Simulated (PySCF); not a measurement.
Isomers of C2H11NSi4, one GFN2-xTB conformer each. Single-point energies are computed at PBE0/pcSseg-1 (PySCF, gas phase, no added dispersion term), electronic only.

```
                         SMILES  GFN2-xTB relative energy (kJ/mol)
 [SiH3]C#C[SiH2]N([SiH3])[SiH3]                                0.0
 C=N[Si@H]1C[SiH2][SiH2][SiH2]1                              196.7
N#CC[Si@@H]([SiH3])[SiH2][SiH3]                              221.2
   N#C[SiH2][SiH2]C[SiH2][SiH3]                              239.6
```

Conformers: `[SiH3:1][C:2]#[C:3][SiH2:4][N:5]([SiH3:6])[SiH3:7]` with C3–Si4–N5–Si6 -27°; `[CH2:1]=[N:2][Si@H:3]1[CH2:4][SiH2:5][SiH2:6][SiH2:7]1` with C1–N2–Si3–C4 131°, N2–Si3–C4–Si5 144°, Si3–C4–Si5–Si6 -34°, C4–Si5–Si6–Si7 20°, Si5–Si6–Si7–Si3 -3°; `[N:1]#[C:2][CH2:3][Si@@H:4]([SiH3:5])[SiH2:6][SiH3:7]` with C2–C3–Si4–Si5 53°, C3–Si4–Si6–Si7 45°; `[N:1]#[C:2][SiH2:3][SiH2:4][CH2:5][SiH2:6][SiH3:7]` with C2–Si3–Si4–C5 25°, Si3–Si4–C5–Si6 62°, Si4–C5–Si6–Si7 176°.

Problem. What does PBE0/pcSseg-1 give for the same structures?

Solution. 
```json
{"SMILES": "C=N[Si@H]1C[SiH2][SiH2][SiH2]1", "PBE0/pcSseg-1 E (Eh)": "-1294.84308", "PBE0/pcSseg-1 (kJ/mol)": "0.0", "GFN2-xTB (kJ/mol)": "196.7", "point group": "C1"}
{"SMILES": "[SiH3]C#C[SiH2]N([SiH3])[SiH3]", "PBE0/pcSseg-1 E (Eh)": "-1294.82990", "PBE0/pcSseg-1 (kJ/mol)": "34.6", "GFN2-xTB (kJ/mol)": "0.0", "point group": "C1"}
{"SMILES": "N#C[SiH2][SiH2]C[SiH2][SiH3]", "PBE0/pcSseg-1 E (Eh)": "-1294.82583", "PBE0/pcSseg-1 (kJ/mol)": "45.3", "GFN2-xTB (kJ/mol)": "239.6", "point group": "C1"}
{"SMILES": "N#CC[Si@@H]([SiH3])[SiH2][SiH3]", "PBE0/pcSseg-1 E (Eh)": "-1294.81611", "PBE0/pcSseg-1 (kJ/mol)": "70.8", "GFN2-xTB (kJ/mol)": "221.2", "point group": "C1"}
```

GFN2-xTB puts [SiH3]C#C[SiH2]N([SiH3])[SiH3] lowest instead; measured from each level's own lowest isomer, the values differ by up to 196.7 kJ/mol (C=N[Si@H]1C[SiH2][SiH2][SiH2]1: 196.7 against 0.0). As drawn, the lowest has a C=N bond, which the highest lacks; the highest has a C≡N group, which the lowest lacks.

Problem. Which frontier levels, dipoles and rotational constants go with these structures?

Solution. 
```tsv
SMILES	HOMO (eV, PBE0/pcSseg-1)	LUMO (eV)	dipole (D)	A, B, C (MHz)
C=N[Si@H]1C[SiH2][SiH2][SiH2]1	-7.02	-1.09	1.74	1898, 824.6, 622.3
[SiH3]C#C[SiH2]N([SiH3])[SiH3]	-7.48	-0.93	0.45	2622, 479.7, 423.7
N#C[SiH2][SiH2]C[SiH2][SiH3]	-8.42	-0.98	3.52	1697, 576.5, 473.2
N#CC[Si@@H]([SiH3])[SiH2][SiH3]	-8.45	-1.37	4.03	1599, 609.6, 460.0
```

Timing: 4 timed runs behind this (PBE0/pcSseg-1 NMR shielding; inputs of 18 atoms) needed 37 to 70 s of wall time each, on one thread of Arm Neoverse N1 or Arm Neoverse V1 (where recorded). Some hosts were shared with other jobs, which can slow a run.
